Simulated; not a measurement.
Input (CCSD(T)/6-31G):

Input:
```yaml
crystal:
  periodic: [false, false, false]
  atoms:
    - {symbol: Si, position_ang: [0.02215711, -0.33186367, -0.14374863]}
    - {symbol: O, position_ang: [1.57238867, -0.27774281, -0.21881858]}
    - {symbol: F, position_ang: [-0.64318888, -0.11153209, 1.35865699]}
    - {symbol: F, position_ang: [-0.78895656, 0.87464696, -0.94054261]}
basis:
  gaussian:
    orbitals: 6-31G
total_charge: -1
magnetization: {spin_polarized: true, initial_magnetization: 1}
correlation: {method: ccsd_t, electrons: outside_noble_gas}
```

End of the output:

```
integrals: 0.01 GiB planned
368 factors; integrals over basis functions are off by at most 1.0e-4 eV
mean field: 0.11 GiB planned
mean field evaluation 1: about -15307.6399 eV, gradient 2.2e1 eV
mean field evaluation 2: about -15307.8916 eV, gradient 2.2e1 eV
mean field evaluation 4: about -15310.4874 eV, gradient 1.9e0 eV
mean field evaluation 8: about -15310.5492 eV, gradient 4.1e-1 eV
mean field evaluation 16: about -15310.5536 eV, gradient 5.7e-5 eV
mean field evaluation 32: about -15308.1130 eV, gradient 1.5e-3 eV
mean field evaluation 64: about -15308.1129 eV, gradient 6.6e-2 eV
mean field evaluation 96: about -15308.1130 eV, gradient 5.3e-3 eV
mean field evaluation 128: about -15310.5536 eV, gradient 9.7e-4 eV
mean field -15310.55357904 eV, -562.6524661636 hartree, gradient 4.6e-6 eV, S^2 0.761401; 3 other end points of the search recorded, 0 dependent functions left out
determinant -15310.55357904 eV, -562.6524661636 hartree, with singles and doubles -15321.96355356 eV, -563.0717749933 hartree
determinant -15308.11303165 eV, -562.5627777015 hartree, with singles and doubles -15318.60497499 eV, -562.9483495074 hartree
8 core orbitals not correlated
reference -15310.55357904 eV, -562.6524661636 hartree; 13, 12 occupied and 19, 20 virtual orbitals, 368 factors
second order -11.50822379 eV of doubles, -0.00000000 eV of singles
coupled cluster: 0.08 GiB planned
cycle   1  -11.40999685 eV  change   -2.2e-5 eV  update   1.1e-3
cycle   2  -11.40990319 eV  change    9.4e-5 eV  update   7.5e-4
cycle   3  -11.40959668 eV  change    3.1e-4 eV  update   4.6e-4
cycle   4  -11.40988762 eV  change   -2.9e-4 eV  update   1.5e-4
cycle   5  -11.41007529 eV  change   -1.9e-4 eV  update   6.5e-5
cycle   6  -11.40999775 eV  change    7.8e-5 eV  update   2.9e-5
cycle   7  -11.40998764 eV  change    1.0e-5 eV  update   1.0e-5
perturbative correction -0.21573019 eV, -0.0079279384 hartree
Total energy: -15322.17929687 eV, -563.0797034138 hartree
```
